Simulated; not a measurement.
Task: The radon ion Rn8+ is in [Xe] 4f14 5d10. All-electron calculation, scalar-relativistic Kohn-Sham, PBEsol, spin-polarised, spherical densities, finite nucleus; Fermi nuclear charge, rms radius of each element as measured or else 0.836 A^(1/3) + 0.57 fm. Program: a radial shooting solver on a logarithmic mesh with Libxc functionals. Open shells are filled with parallel spins first. One electron is removed from 5p, 5d, 5s, 4f in turn, with full relaxation. Which removal costs least, and what does each cost?

Result: 5d 156.66 eV; 5p 241.11 eV; 5s 316.24 eV; 4f 340.19 eV. The 5d electron leaves first.

Cost: 5 timed runs behind this took 0.27 to 0.28 s of wall time each (median 0.27 s), on one thread (processor not recorded).
